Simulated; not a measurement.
Cost and result for the atomization energy of `[CH3][Al-]([Cl])([Cl])[AsH3+]` (11 atoms, 10 bonds).

```xyz
11

C    -0.713    1.747   -0.221
Al    0.179    0.240   -1.057
Cl   -0.926   -1.018   -2.363
Cl    2.250    0.386   -1.505
As    0.417   -1.511    0.928
H    -1.695    1.469    0.173
H    -0.120    2.168    0.596
H    -0.870    2.545   -0.953
H    -0.105   -1.200    2.309
H    -0.217   -2.866    0.767
H     1.798   -1.960    1.326
```

Charge 0, multiplicity 1. Correlated methods include outer-core shells of As, which these sets cover unevenly. Scalar relativity is left out up to krypton. The structure was optimised at the PBE0-D4/def2-TZVP level. Program: an electronic-structure code. All runs use 4 threads of an Arm Neoverse V2 on a shared host. Times are those of one run each, without the atoms' runs, and a repeat can differ threefold. Electronic energies, without spin–orbit coupling; frozen cores. CCSD(T)/CBS adds CCSD(T) − MP2 in def2-TZVPP to the MP2 limit, and its time is that of the two runs behind it. T1 = 0.009. With those shells the extrapolation isn't a true limit.

CCSD(T)/CBS is a level of theory with its own doubt, some kJ/mol a heavy atom from the limit and from the frozen cores, so smaller differences don't rank the functionals.

```
                           level  functions  wall time  atomization (kJ/mol)  difference from CCSD(T)/CBS  per bond
          LDA (SPW92)/def2-TZVPP        289      1.9 s                3852.4                        412.3      41.2
            revPBE-D4/def2-TZVPP        289        3 s                3373.4                        -66.7      -6.7
 PBE-D4/def2-TZVPP (with forces)        289      3.6 s                3442.8                          2.7       0.3
             BHLYP-D4/def2-TZVPP        289      6.5 s                3367.9                        -72.2      -7.2
         CAM-B3LYP-D4/def2-TZVPP        289        7 s                3430.6                         -9.5      -1.0
               B2PLYP/def2-TZVPP        289      8.5 s                3375.9                        -64.2      -6.4
             PBE-QIDH/def2-TZVPP        289        9 s                3405.7                        -34.4      -3.4
           r2SCANh-D4/def2-TZVPP        289      9.5 s                3437.4                         -2.7      -0.3
                CCSD(T)/def2-SVP        130       12 s                3216.9                       -223.2     -22.3
ωB97M-V/def2-TZVPP (with forces)        289       20 s                3442.6                          2.5       0.2
                  MP2/def2-QZVPP        536       46 s                3423.2                        -16.9      -1.7
              CCSD(T)/def2-TZVPP        289    7.2 min                3351.1                        -89.0      -8.9
               CCSD(T)/CBS(def2)          –      8 min                3440.1                          0.0       0.0
```

From r2SCAN to r2SCAN0 (25 % exact exchange), in def2-TZVPP and without D4, the atomization energy moves by −37.6 kJ/mol: exact exchange takes away binding that semilocal exchange gives to molecules. The D4 term adds +50.3 kJ/mol with B3LYP and +27.1 kJ/mol with PBE0; it sums over pairs of atoms, weighted by their polarisabilities, and B3LYP, whose exchange is more repulsive, gets the larger term. At CCSD(T), def2-SVP lies −223.2 kJ/mol from the extrapolated value and def2-TZVPP −89.1 kJ/mol: correlation converges slowly with the basis, and small sets miss more of it in the bonded molecule than in its fragments.

B3LYP here is the variant with VWN-RPA as its local correlation; programs differ in this.
